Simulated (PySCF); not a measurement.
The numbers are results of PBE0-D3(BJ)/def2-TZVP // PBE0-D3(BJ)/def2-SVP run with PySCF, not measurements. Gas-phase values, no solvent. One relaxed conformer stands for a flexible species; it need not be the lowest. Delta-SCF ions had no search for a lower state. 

Reference species (SMILES): `c1ccccc2cc(cc-21)B` (neutral, multiplicity 1).

- HOMO–LUMO gap = 3.09 eV
- vertical ionisation energy (Delta-SCF) = 7.44 eV
- LUMO = -2.83 eV
- HOMO = -5.92 eV

Changed species: `Bc1ccccc2cccc1-2`.

Question: What does the change do to the HOMO–LUMO gap, vertical ionisation energy (Delta-SCF), LUMO and HOMO?

Answer: the HOMO–LUMO gap falls by 0.11 eV, to 2.98 eV; the vertical ionisation energy (Delta-SCF) falls by 0.03 eV, to 7.41 eV; the LUMO falls by 0.06 eV, to -2.89 eV; the HOMO goes up by 0.05 eV, to -5.87 eV.
